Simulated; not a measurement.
Values are calculated unless marked as measured or tabulated.
Task: The mean radii <r> (bohr) of the occupied orbitals of an atom or ion are listed with their occupations. Level of theory: scalar-relativistic Kohn-Sham, PBE, spin-polarised, spherical densities, finite nucleus; Fermi nuclear charge, rms radius of each element as measured or else 0.836 A^(1/3) + 0.57 fm (a radial shooting solver on a logarithmic mesh with Libxc functionals).

| orbital | occ. | <r> |
|---|---|---|
| 1s up | 1 | 0.01504 |
| 1s down | 1 | 0.01504 |
| 2s up | 1 | 0.06326 |
| 2s down | 1 | 0.06326 |
| 2p up | 3 | 0.05800 |
| 2p down | 3 | 0.05800 |
| 3s up | 1 | 0.1632 |
| 3s down | 1 | 0.1632 |
| 3p up | 3 | 0.1660 |
| 3p down | 3 | 0.1660 |
| 3d up | 5 | 0.1506 |
| 3d down | 5 | 0.1506 |
| 4s up | 1 | 0.3567 |
| 4s down | 1 | 0.3567 |
| 4p up | 3 | 0.3816 |
| 4p down | 3 | 0.3816 |
| 4d up | 5 | 0.3987 |
| 4d down | 5 | 0.3987 |
| 4f up | 7 | 0.4071 |
| 4f down | 7 | 0.4071 |
| 5s up | 1 | 0.7689 |
| 5s down | 1 | 0.7689 |
| 5p up | 3 | 0.8705 |
| 5p down | 3 | 0.8700 |
| 5d up | 5 | 1.075 |
| 5d down | 5 | 1.070 |
| 6s up | 1 | 1.811 |
| 6s down | 1 | 1.801 |
| 6p up | 3 | 2.239 |
| 6p down | 1 | 2.252 |

Name the element and its charge. Open shells, if any, are filled with parallel spins first.

Result: Z = 86, radon, charge +2: Rn2+ in [Hg] 6p4. The 1s radius gives Z: for a bare nucleus <r> = (2 gamma + 1)/(2Z) with gamma = sqrt(1 - (Z/c)^2), 0.01487 bohr for Z = 86, and screening makes it slightly larger (0.01504 here). The occupations add up to 84, and the charge is Z minus that.

Run time: the calculation behind this took 0.29 s of wall time on one thread (processor not recorded).
